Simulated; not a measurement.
The same ligand exchange along the group B, Al, Ga.

Gas-phase electronic energies from the program, PBE0-D4/def2-TZVP geometries. CBS: MP2 limit from def2 TZ/QZ plus the TZ coupled-cluster correction, frozen cores. This one scheme is used for every species. For Ga outer-core shells are correlated without core-valence functions, which leaves a few kJ/mol of doubt a bond. Scalar relativity is left out up to krypton. One conformer a species, not always the lowest.

(1) Order these by ΔE at CCSD(T)/CBS, lowest first. (Best estimate.)
A. `C[O][AlH][SH]` + H–F → `[F][AlH][SH]` + CH₃OH
B. `C[O][GaH][SH]` + H–F → `[F][GaH][SH]` + CH₃OH
C. `COBS` + H–F → `FBS` + CH₃OH

Largest T1 diagnostic: 0.014, for `C[O][GaH][SH]`.

Results:

(1) A (-11.8 kcal/mol), B (-6.3 kcal/mol), C (+0.6 kcal/mol).

Wall times of runs on species here: PBE0-D4/def2-TZVP vibrational analysis (8 runs), 1.2 s to 2.3 min each. They ran on 2 to 4 threads (processor not recorded). Development build of the program.
